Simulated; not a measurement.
Reactions of CH₅BN₂O (`N=C(O)BN`).

Gas-phase electronic energies from the program, PBE0-D4/def2-TZVP geometries. CCSD(T)/CBS adds triple-zeta CCSD(T) − MP2 to the extrapolated MP2 energy (def2 sets, frozen cores). This one scheme is used for every species. DFT in def2-TZVPP. B3LYP here is the variant with VWN-RPA as its local correlation; programs differ in this. Elements past krypton have def2 core potentials. For Sb outer-core shells are correlated without core-valence functions, which leaves a few kJ/mol of doubt a bond. One conformer a species, not always the lowest. Close contacts that the SMILES don't draw, and that count in the energies: S···B 2.15 Å in `CBCS`.

| reaction | B2PLYP (kJ/mol) | B3LYP-D4 (kJ/mol) | ωB97X-V (kJ/mol) |
| --- | --- | --- | --- |
| `N=C(O)BN` + `C[SiH2]Cl` → `N=C(O)C[SiH2]Cl` + `BN` | 43 | 41 | 38 |
| `N=C(O)BN` + HCl → `N=C(O)Cl` + `BN` | 65 | 65 | 65 |
| `N=C(O)BN` + HCl → `NBCl` + `N=CO` | -76 | -73 | -74 |
| `N=C(O)BN` + `CBCS` → `CBBN` + `N=C(O)CS` | 85 | 82 | 77 |
| `N=C(O)BN` + `[SbH3]` → `N[BH][SbH2]` + `N=CO` | 13 | 15 | 14 |
| `N=C(O)BN` + `NC=O` → `NBNC=O` + `N=CO` | -62 | -61 | -60 |

(1) Give the CCSD(T)/CBS values in the same order. (An estimate is asked.)

Largest T1 diagnostic: 0.016, for `NC=O`.

Answers

(1) The program gave: 42, 73, -70, 87, 9, -60 kJ/mol.

Wall-clock times of runs on species here (2 to 12 atoms): PBE0-D4/def2-TZVPP single point (15 runs), 0.2 to 6.5 s each on 2 to 4 threads, plus one NVIDIA H100 GPU for one of the runs; PBE0-D4/def2-TZVP vibrational analysis (13 runs), 1.5 s to 4.6 min each on 2 to 4 threads. They ran on various AMD EPYC and Arm Neoverse processors (where recorded). Some hosts and some GPUs were shared with other jobs. The program was a development build.
